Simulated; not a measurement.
Values are calculated unless marked as measured or tabulated.
Fe4+, 22 electrons, occupied as [Ar] 3d4. Level of theory: scalar-relativistic Kohn-Sham, exchange-only B88, spin-polarised, spherical densities, finite nucleus; open shells are filled with parallel spins first; Fermi nuclear charge, rms radius 3.7377 fm (a radial shooting solver on a logarithmic mesh with Libxc functionals).

Radial electron density D(r) = 4 pi r^2 rho(r):

```
   r/bohr * D(r) (the largest magnitude, 34.8, reaches the edge; | marks zero)
 0.003946 |  *
 0.005016 |    *
 0.006326 |      *
 0.008042 |          *
  0.01022 |              *
  0.01289 |                    *
  0.01639 |                           *
  0.02083 |                                   *
  0.02649 |                                          *
   0.0334 |                                               *
  0.04246 |                                                 *
  0.05398 |                                              *
  0.06808 |                                         *
  0.08654 |                                      *
     0.11 |                                        *
   0.1387 |                                                *
   0.1764 |                                                      *
   0.2242 |                                                   *
   0.2828 |                                     *
   0.3595 |                       *
    0.457 |                   *
   0.5763 |                       *
   0.7326 |                        *
   0.9314 |                  *
    1.175 |         *
    1.493 |   *
    1.898 |*
    2.394 *
    3.043 *
```

D(r) has 3 maxima, at r = 0.0408, 0.187, 0.682 bohr, and minima at 0.0886, 0.443 bohr, inside which lie 2.11, 10.64 electrons.

Cost: the run behind this took 0.15 s of wall time on one thread (processor not recorded).
